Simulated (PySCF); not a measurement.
An unknown gives this computed stick spectrum. Theory: TDDFT CAM-B3LYP/def2-SVPD, vertical, gas phase, core orbitals frozen in the response (PySCF). Geometries: PBE0-D3(BJ)/def2-SVP, one conformer each.

```tsv
state	E (eV)	f	main configurations (H = HOMO, L = LUMO)
S1	4.50	0.167	H→L (97%)
S2	5.81	0.187	H-1→L (86%), H→L+3 (9%)
S3	6.21	0.0001	H→L+4 (32%), H-2→L (21%), H→L+2 (14%)
S4	6.35	0.0003	H-2→L (61%), H→L+4 (11%)
S5	6.68	0.0057	H→L+1 (74%), H→L+4 (12%)
S6	6.91	0.0027	H-3→L (84%), H-2→L (11%)
```

Orbital energies (eV): HOMO-3 -11.08, HOMO-2 -10.78, HOMO-1 -9.53, HOMO -8.08, LUMO -0.80, LUMO+1 1.27, LUMO+2 1.70.

Question: Which candidate is it? All have the formula C8H7N.
A. `C1C=C(C#N)C2(C=1)CC2`
B. `Cc1ccc(C#N)cc1`
C. `c1cc2c([nH]cc2)cc1`

Answer: A. Its S1, at 4.50 eV, is the lowest among the candidates; the nearest of the others has S1 at 5.02 eV. S1 is HOMO→LUMO (97%). Löwdin shares by element: HOMO carbon 72% or more (atoms not listed hold the other 28%); LUMO carbon 60% or more (atoms not listed hold the other 40%). At the same level the other candidates give, for their lowest levels:
- `Cc1ccc(C#N)cc1`: 5.19 eV (f 0.001); 5.56 eV (f 0.295); 6.60 eV (f 0.358); 6.70 eV (f 0.000); 6.81 eV (f 0.660); T1 3.70 eV; HOMO -8.69, LUMO -0.47 eV
- `c1ccc2[nH]ccc2c1`: 5.02 eV (f 0.032); 5.07 eV (f 0.109); 5.83 eV (f 0.003); 6.33 eV (f 0.574); 6.33 eV (f 0.007); T1 3.51 eV; HOMO -7.15, LUMO 0.62 eV
Triplets come from the Tamm–Dancoff approximation.

Time and hardware: 3 timed runs behind this (TDDFT CAM-B3LYP/def2-SVPD; inputs of 16 atoms) took 90 s to 3.3 min of wall time each, on one thread (processor not recorded).
